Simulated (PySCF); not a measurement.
Input for PySCF:
```python
from pyscf import gto, scf

mol = gto.M(
    atom='''
C     1.239344    0.171905    0.638421
C     0.063802   -0.087072   -0.117587
C    -1.218853    0.503060    0.426358
O     0.086212   -0.751164   -1.152545
H     1.209482    0.753632    1.541973
H     2.183648   -0.220560    0.303835
H    -1.408752    0.117439    1.425916
H    -2.049622    0.245795   -0.224371
H    -1.130212    1.585646    0.489857
''',
    basis='sto-3g',
    charge=0,
    spin=1,
    verbose=4,
)

mf = scf.UHF(mol)
mf.kernel()
mf.analyze()
```

Question: What is the computed HOMO energy, taken as the highest occupied level of either spin (HF/STO-3G (PySCF))?

Answer: -8.88 eV

Question: Predict the number of basis functions from HF/STO-3G.

Answer: 25

Question: Predict the dipole moment from HF/STO-3G.

Answer: 1.58 D

The HOMO energy and dipole moment belong to the state on which the SCF converged, which isn't shown to be the lowest. It is strongly spin-contaminated: ⟨S²⟩ is 1.05, against 0.75 for a pure doublet.
